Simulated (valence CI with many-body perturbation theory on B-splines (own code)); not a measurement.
## Forbidden lines of Pa VIII

Computed by configuration interaction combined with many-body perturbation theory (CI+MBPT): six valence electrons over a frozen Dirac-Fock core [Xe] 4f14 5d10, a basis of 9 s, 9 p, 8 d, 6 f, 3 g, 1 h functions for each j, with the one-electron correlation potential Σ1 (screened to all orders), the two-electron term Σ2, the three-electron term Σ3, Breit, model QED; selected single and double excitations, second order for the rest, scaled by the run's own slope (own B-spline code, finite nucleus).

No measured spectrum was set against this ion. As an estimate, levels hold to about 250 cm⁻¹ or 0.2 % of their energy and the worst to 1 %, as in measured heavy ions of charge 2 to 7; those with d or f electrons hold less well. Among the levels kept, up to 700 cm⁻¹ of a level comes from second order outside the variational space, and about a tenth of that is noise between levels of different J, which matters for small intervals.

Lines 1 to 50 of 120 in falling wavelength, among levels below 201030 cm⁻¹, chosen from the decays that carry over 1 % of a level's rate. Wavelengths and rates use the calculated energies, so an error of 300 cm⁻¹ moves a line at 8630 Å by 2.6 % and its rate by three times that or more. Electric multipoles are in the length gauge, E1 and E2 with the static RPA response of the core. S is in atomic units (e²a₀⁴ for E2 and M2, e²a₀⁶ for E3), for M1 in squared Bohr magnetons. Weak lines are less certain than strong ones. Lines between different terms over intervals too small for the method are left out, as are lines whose strength nearly cancels. Where a level lies close to another of its J and parity, the split of strength between their lines is uncertain. The highest levels of a list are the least certain.

Levels are named by their leading jj configuration (3d3/2^4 stands for four electrons in 3d with j = 3/2), which in mixed levels can hold well under half, so a name can repeat and another be missing. Letters in brackets count levels of one name in rising energy.

```csv
λ vac (Å),Upper,Lower,Type,A (s⁻¹),S (a.u.)
19710,(5f5/2 6s^2 6p1/2^2 6p3/2) J=4,(5f5/2 6s^2 6p1/2^2 6p3/2) J=3,M1,2.31e+00,5.90e+00
13260,(5f7/2 6s^2 6p1/2^2 6p3/2) J=5,(5f5/2 6s^2 6p1/2^2 6p3/2) J=4,M1,6.20e+00,5.90e+00
8630,(5f5/2 6s^2 6p1/2^2 6p3/2) J=3,(6s^2 6p1/2 6p3/2^3) J=2,M1,1.33e+00,2.22e-01
6130,(6s^2 6p1/2^2 6p3/2^2) J=0,(6s^2 6p1/2^2 6p3/2^2) J=2,E2,7.16e-01,5.53e+00
5946,(5f7/2 6s^2 6p1/2^2 6p3/2) J=2,(5f5/2 6s^2 6p1/2^2 6p3/2) J=1,M1,3.23e+01,1.26e+00
4833,(5f5/2 6s^2 6p1/2^2 6p3/2) J=1,(6s^2 6p1/2 6p3/2^3) J=2,M1,1.65e+01,2.07e-01
4124,(5f7/2 6s^2 6p1/2^2 6p3/2) J=3,(6s^2 6p1/2 6p3/2^3) J=2,M1,2.32e+01,4.22e-01
3827,(5f5/2 6s^2 6p1/2^2 6p3/2) J=1,(6s^2 6p1/2 6p3/2^3) J=1,M1,1.02e+01,6.38e-02
2666,(5f7/2 6s^2 6p1/2^2 6p3/2) J=2,(6s^2 6p1/2 6p3/2^3) J=2,M1,1.98e+01,6.95e-02
1655,(5f5/2 6s^2 6p1/2 6p3/2^2) J=3 [b],(5f7/2 6s^2 6p1/2^2 6p3/2) J=2,M1,4.87e+02,5.73e-01
1572,(5f7/2 6s^2 6p1/2 6p3/2^2) J=4,(5f7/2 6s^2 6p1/2^2 6p3/2) J=4,M1,8.21e+02,1.06e+00
1542,(5f7/2 6s^2 6p1/2 6p3/2^2) J=5 [a],(5f7/2 6s^2 6p1/2^2 6p3/2) J=4,M1,1.56e+03,2.33e+00
1529,(6s^2 6p1/2 6p3/2^3) J=1,(6s^2 6p1/2^2 6p3/2^2) J=0,M1,2.06e+03,8.18e-01
1503,(5f5/2 6s^2 6p1/2 6p3/2^2) J=2 [a],(5f5/2 6s^2 6p1/2^2 6p3/2) J=1,M1,1.84e+03,1.15e+00
1498,(5f5/2 6s^2 6p1/2 6p3/2^2) J=3 [a],(5f5/2 6s^2 6p1/2^2 6p3/2) J=2,M1,1.43e+03,1.25e+00
1495,(5f5/2 6s^2 6p1/2 6p3/2^2) J=4 [a],(5f7/2 6s^2 6p1/2^2 6p3/2) J=3,M1,1.05e+03,1.17e+00
1494,(5f5/2 6s^2 6p1/2 6p3/2^2) J=4 [a],(5f7/2 6s^2 6p1/2^2 6p3/2) J=5,M1,3.25e+02,3.62e-01
1493,(5f5/2 6s^2 6p1/2 6p3/2^2) J=3 [b],(5f7/2 6s^2 6p1/2^2 6p3/2) J=4,M1,3.71e+02,3.20e-01
1468,(5f5/2 6s^2 6p1/2 6p3/2^2) J=1 [b],(5f7/2 6s^2 6p1/2^2 6p3/2) J=2,M1,5.05e+02,1.78e-01
1464,(5f7/2 6s^2 6p1/2 6p3/2^2) J=2 [a],(5f7/2 6s^2 6p1/2^2 6p3/2) J=2,M1,2.24e+03,1.31e+00
1464,(5f5/2 6s^2 6p1/2 6p3/2^2) J=5,(5f7/2 6s^2 6p1/2^2 6p3/2) J=4,M1,7.24e+01,9.26e-02
1464,(5f5/2 6s^2 6p1/2 6p3/2^2) J=5,(5f7/2 6s^2 6p1/2^2 6p3/2) J=4,E2,5.93e+01,3.91e+00
1433,(5f5/2 6s^2 6p1/2 6p3/2^2) J=1 [a],(5f5/2 6s^2 6p1/2^2 6p3/2) J=1,M1,2.14e+03,7.01e-01
1423,(5f5/2 6s^2 6p1/2 6p3/2^2) J=1 [a],(5f5/2 6s^2 6p1/2^2 6p3/2) J=2,M1,4.35e+03,1.39e+00
1423,(5f5/2 6s^2 6p1/2 6p3/2^2) J=3 [a],(5f5/2 6s^2 6p1/2^2 6p3/2) J=4,M1,1.02e+03,7.62e-01
1422,(5f7/2 6s^2 6p1/2 6p3/2^2) J=4,(5f7/2 6s^2 6p1/2^2 6p3/2) J=3,M1,2.90e+03,2.78e+00
1421,(5f7/2 6s^2 6p1/2 6p3/2^2) J=4,(5f7/2 6s^2 6p1/2^2 6p3/2) J=5,M1,1.62e+03,1.55e+00
1421,(5f7/2 6s^2 6p1/2 6p3/2^2) J=4,(5f7/2 6s^2 6p1/2^2 6p3/2) J=5,E2,9.04e+01,4.21e+00
1397,(5f5/2 6s^2 6p1/2 6p3/2^2) J=4 [b],(5f7/2 6s^2 6p1/2^2 6p3/2) J=4,M1,1.56e+03,1.42e+00
1397,(5f7/2 6s^2 6p1/2 6p3/2^2) J=5 [a],(5f7/2 6s^2 6p1/2^2 6p3/2) J=5,M1,5.49e+03,6.10e+00
1393,(5f7/2 6s^2 6p1/2 6p3/2^2) J=3,(5f7/2 6s^2 6p1/2^2 6p3/2) J=2,M1,1.04e+03,7.29e-01
1378,(5f7/2 6s^2 6p1/2 6p3/2^2) J=5 [b],(5f7/2 6s^2 6p1/2^2 6p3/2) J=4,M1,8.07e+02,8.62e-01
1357,(5f5/2 6s^2 6p1/2 6p3/2^2) J=3 [b],(5f7/2 6s^2 6p1/2^2 6p3/2) J=3,M1,3.12e+02,2.02e-01
1342,(5f5/2 6s^2 6p1/2 6p3/2^2) J=4 [a],(5f5/2 6s^2 6p1/2^2 6p3/2) J=4,M1,4.22e+03,3.41e+00
1329,(5f7/2 6s^2 6p1/2 6p3/2^2) J=6,(5f7/2 6s^2 6p1/2^2 6p3/2) J=4,E2,8.43e+01,4.05e+00
1327,(5f5/2 6s^2 6p1/2 6p3/2^2) J=3 [a],(5f5/2 6s^2 6p1/2^2 6p3/2) J=3,M1,3.58e+03,2.17e+00
1327,(5f5/2 6s^2 6p1/2 6p3/2^2) J=3 [a],(5f5/2 6s^2 6p1/2^2 6p3/2) J=3,E2,9.60e+01,2.47e+00
1322,(5f5/2 6s^2 6p1/2 6p3/2^2) J=2 [a],(5f5/2 6s^2 6p1/2^2 6p3/2) J=3,M1,5.35e+03,2.29e+00
1293,(5f5/2 6s^2 6p1/2 6p3/2^2) J=2 [b],(5f7/2 6s^2 6p1/2^2 6p3/2) J=3,M1,9.97e+02,4.00e-01
1287,(5f5/2 6s^2 6p1/2 6p3/2^2) J=3 [b],(5f5/2 6s^2 6p1/2^2 6p3/2) J=2,M1,9.40e+02,5.20e-01
1284,(5f7/2 6s^2 6p1/2 6p3/2^2) J=4,(5f5/2 6s^2 6p1/2^2 6p3/2) J=4,M1,1.72e+02,1.22e-01
1276,(5f7/2 6s^2 6p1/2 6p3/2^2) J=3,(5f7/2 6s^2 6p1/2^2 6p3/2) J=4,M1,9.63e+02,5.19e-01
1268,(5f5/2 6s^2 6p1/2 6p3/2^2) J=1 [a],(5f5/2 6s^2 6p1/2^2 6p3/2) J=3,E2,1.79e+02,1.57e+00
1264,(5f7/2 6s^2 6p1/2 6p3/2^2) J=5 [a],(5f5/2 6s^2 6p1/2^2 6p3/2) J=4,M1,5.00e+02,4.11e-01
1262,(5f7/2 6s^2 6p1/2 6p3/2^2) J=5 [b],(5f7/2 6s^2 6p1/2^2 6p3/2) J=3,E2,1.77e+02,5.55e+00
1261,(5f7/2 6s^2 6p1/2 6p3/2^2) J=5 [b],(5f7/2 6s^2 6p1/2^2 6p3/2) J=5,M1,4.42e+02,3.62e-01
1261,(5f7/2 6s^2 6p1/2 6p3/2^2) J=5 [b],(5f7/2 6s^2 6p1/2^2 6p3/2) J=5,E2,2.50e+02,7.83e+00
1257,(5f5/2 6s^2 6p1/2 6p3/2^2) J=4 [a],(5f5/2 6s^2 6p1/2^2 6p3/2) J=3,E2,9.46e+01,2.38e+00
1236,(5f5/2 6s^2 6p1/2 6p3/2^2) J=2 [b],(5f5/2 6s^2 6p1/2^2 6p3/2) J=1,M1,5.66e+02,1.98e-01
1231,(5f5/2 6s^2 6p1/2 6p3/2^2) J=3 [b],(5f5/2 6s^2 6p1/2^2 6p3/2) J=4,M1,2.30e+03,1.11e+00
```

The run behind this took 30 min on one thread of Intel Xeon at 2.3 GHz. The host was shared, so the time is rough.
